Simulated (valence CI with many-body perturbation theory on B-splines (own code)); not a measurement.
Which ion has this spectrum?

A relativistic CI+MBPT calculation for an atom or ion with 23 electrons gives these levels (eV):

```csv
J,Parity,E,g
5/2,even,0.00,1.21
5/2,even,249.92,1.30
11/2,even,264.18,1.07
7/2,even,264.45,1.15
3/2,even,268.81,1.09
9/2,even,274.27,1.11
5/2,even,281.26,1.11
7/2,even,286.80,1.05
1/2,even,290.40,1.67
3/2,even,316.73,0.80
```

The energies are calculated, and their last digits are not significant.

**Question.** Which is it?
A. Cf75+
B. Cm73+
C. Fm77+
D. Bk74+

**Answer.** A. Cf75+, ground level (3d3/2^4 3d5/2) J=5/2.

Timing: the run behind this took 82 s of wall time on one thread of Arm Neoverse V1. The host was shared with other jobs.
